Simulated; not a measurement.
Reaction (formal exchange of groups at the Si–S bond): `O[SiH](S)Cl` + `O[SiH2]C=S` → `O[SiH2][SiH](O)Cl` + `S=CS`

Calculated with an electronic-structure code (gas phase, PBE0-D4/def2-TZVP geometries, no zero-point term in ΔE). CCSD(T)/CBS adds triple-zeta CCSD(T) − MP2 to the extrapolated MP2 energy (def2 sets, frozen cores). DFT in def2-TZVPP. B3LYP here is the variant with VWN-RPA as its local correlation; programs differ in this. Each species was taken in one conformer, which may not be the lowest.

`O[SiH](S)Cl`:

Z-matrix (Å, degrees):
```
Si
S 1 2.127
Cl 1 2.054 2 108.5
O 1 1.628 2 108.5 3 -122.4
H 1 1.471 2 114.2 3 119.7
H 2 1.343 1 93.9 3 -32.2
H 4 0.960 1 118.1 2 53.6
```

`O[SiH2]C=S`:

Z-matrix (Å, degrees):
```
Si
C 1 1.886
O 1 1.634 2 107.6
H 1 1.486 2 108.5 3 -120.9
H 1 1.486 2 108.4 3 120.9
S 2 1.614 1 120.1 3 -0.1
H 2 1.093 1 121.1 3 180.0
H 3 0.968 1 112.2 2 0.1
```

`O[SiH2][SiH](O)Cl`:

Z-matrix (Å, degrees):
```
Si
Si 1 2.348
O 1 1.650 2 106.6
H 1 1.483 2 112.4 3 -118.5
H 1 1.491 2 109.2 3 121.1
Cl 2 2.066 1 111.9 3 89.7
O 2 1.649 1 101.2 3 -27.6
H 2 1.486 1 117.8 3 -148.8
H 3 0.960 1 115.5 2 27.5
H 7 0.960 2 118.9 1 178.4
```

`S=CS`:

```xyz
5

S    -0.125    0.218    1.714
C     0.468   -0.108    0.250
S    -0.326   -0.042   -1.275
H     1.505   -0.422    0.111
H    -1.522    0.353   -0.800
```

```csv
level,ΔE (kJ/mol)
ωB97X-V,88.4
B3LYP,78.8
```

What does CCSD(T)/CBS give? (Estimate.)

The calculation gave: +96.6 kJ/mol. The listed levels differ from it by -8.2, -17.8 kJ/mol.

Largest T1 diagnostic among the species: 0.018.

From PBE to PBE0 (25 % exact exchange), in def2-TZVPP and without D4, ΔE moves by +11.3 kJ/mol. In def2-TZVPP, CCSD(T) changes the Hartree–Fock value by −7.3 kJ/mol (the triples alone add −2.7 kJ/mol) and MP2 changes it by −4.5 kJ/mol.

CCSD(T)/CBS has its own doubt, a few kJ/mol and more with outer-core shells, so smaller differences from it don't rank the levels.

Wall times of runs on species here (5 to 10 atoms): PBE0-D4/def2-TZVPP single point (4 runs), 1.6 to 4.2 s each on 2 to 4 threads; wB97X-V/def2-TZVPP single point (4 runs), 4.1 to 11 s each on 2 to 4 threads; PBE0-D4/def2-TZVP relaxation (4 runs), 11 to 85 s each on 2 to 4 threads; CCSD(T)/def2-TZVPP single point (4 runs), 10 s to 2.8 min each on 2 to 4 threads; PBE0-D4/def2-TZVP vibrational analysis (3 runs), 35 s to 2.2 min each on 2 threads. They ran on Arm Neoverse V1 or Arm Neoverse V2. The hosts were shared, and the program was a development build.
